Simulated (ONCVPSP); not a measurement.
Transferability test, ONCV potential for P

* Element: phosphorus
* Generator: ONCVPSP 4.0.1
* Type: optimised norm-conserving Vanderbilt (ONCV)
* Functional: PBE
* Relativity: scalar-relativistic
* Frozen core: [Ne]
* Valence charge: 5
* Reference configuration: 3s2 3p2.5 (charge +0.5)
* Partial waves: 3s: rc 1.70 bohr, ncon 4, nbas 7, qcut 4.2 1/bohr, 1 projector; 3p: rc 1.25 bohr, ncon 4, nbas 9, qcut 5.3 1/bohr, 3 projectors, debl 1.4 Ha; d scattering state at 0.02 Ha: rc 1.55 bohr, ncon 4, nbas 7, qcut 5.6 1/bohr, 1 projector
* Local potential: polynomial inside 1.20 bohr (lpopt 5, dvloc0 6 Ha)
* Core correction: none

Energies are relative to the spin-unpolarised reference configuration 3s2 3p2.5; without spin polarisation the order of configurations can differ from experiment.

| valence configuration | charge | ΔE all-electron (eV) | error AE − PS (meV) |
| --- | --- | --- | --- |
| 3s2 3p3 | 0 | -3.775 | +0.2 |
| 3s2 3p2 | +1 | 5.955 | +0.1 |
| 3s2 3p1 | +2 | 25.102 | +6.2 |
| 3s1 3p0 | +4 | 106.846 | +195 |

Note: ghosts flagged at negative energy: p at -120.9 eV; GHOST(+) flags only above 600 eV. A true bound ghost makes a file unfit for plane-wave use.

Cost: the ONCVPSP run behind this needed 4.6 s on one thread (processor not recorded).
